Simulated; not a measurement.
Cs, configuration [Xe] 6s1.

Calculated with a radial shooting solver on a logarithmic mesh with Libxc functionals: scalar-relativistic Kohn-Sham, PBE, spin-unpolarised, spherical densities, point nucleus.

Energy parts (eV):
total: -211893.17
kinetic: 223260.57
electron-nucleus: -512773.48
Hartree: 82844.06
exchange-correlation: -5224.33

Orbitals (lengths in bohr, moments of r in powers of bohr; r(90%) holds 90 % of the orbital's charge):
| orbital | occ. | eigenvalue (eV) | r(90%) |
|---|---|---|---|
| 1s | 2 | -35800.16 | 0.0470 |
| 2s | 2 | -5615.601 | 0.173 |
| 2p | 6 | -5037.285 | 0.160 |
| 3s | 2 | -1167.452 | 0.439 |
| 3p | 6 | -981.3720 | 0.445 |
| 3d | 10 | -708.3304 | 0.429 |
| 4s | 2 | -220.2930 | 0.999 |
| 4p | 6 | -160.8115 | 1.08 |
| 4d | 10 | -74.2489 | 1.27 |
| 5s | 2 | -26.7321 | 2.52 |
| 5p | 6 | -13.5182 | 3.09 |
| 6s | 1 | -2.0863 | 8.48 |

The highest occupied level is 6s at -2.086 eV. For comparison, the ionisation energy in NIST's Atomic Spectra Database is 3.894 eV (measured). In exact Kohn-Sham theory the highest level is minus the ionisation energy, but local and semilocal functionals leave it too shallow, through self-interaction and a potential that decays too fast; potentials with the right tail come closer. Summed over all electrons, <r^2> = 88.43 bohr^2, which gives a Langevin (diamagnetic) susceptibility term of -70 x 10^-6 cm^3/mol.

Beside tabulated values, note that spin-unpolarised runs miss the spin-polarisation part of the exchange energy of open shells.

Time and hardware: the run behind this took 0.14 s (wall time) on one thread (processor not recorded).
